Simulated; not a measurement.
C5H7FO, singlet, at a GFN2-xTB geometry. Base run: HF/6-31G*.

Geometry (Å):
```xyz
14

C      2.7259    -0.2928    -0.0886
C      1.6059     0.0706     0.1225
C      0.2411     0.4630     0.4197
F     -0.0128     0.2967     1.7709
C     -0.7689    -0.3779    -0.3853
C     -2.2032    -0.0067    -0.0145
O     -0.4896    -0.1203    -1.7441
H      3.7105    -0.5897    -0.2957
H      0.0963     1.5294     0.1998
H     -0.5886    -1.4405    -0.1518
H     -2.3995     1.0287    -0.2861
H     -2.3557    -0.1290     1.0542
H     -2.9058    -0.6481    -0.5435
H     -1.1291    -0.5952    -2.2856
```
Charge 0, spin multiplicity 1.
All else is at the program's defaults.
Base energy -367.62785 Eh.

Variants of this job, named by their change:

```tsv
change	ΔE vs base (kcal/mol)
base	0.000
fitting.mean_field = cc-pVTZ-JKFIT	0.056
nuclear_model = gaussian	0.032
point_charge = charge:1.0 position_ang:-0.4062, 3.195, -6.4326	-1.12
accuracy = high	-0.010
point_charge = charge:0.5 position_ang:-3.6438, 5.3561, -3.2548	0.179
point_charge = charge:-1.0 position_ang:-5.9882, -2.5175, -3.5888	-4.88
forces = on	-0.005
lower_state_search = light	0.000
lower_state_search = off	0.000
fitting.mean_field = def2-universal-JKFIT	0.087
```
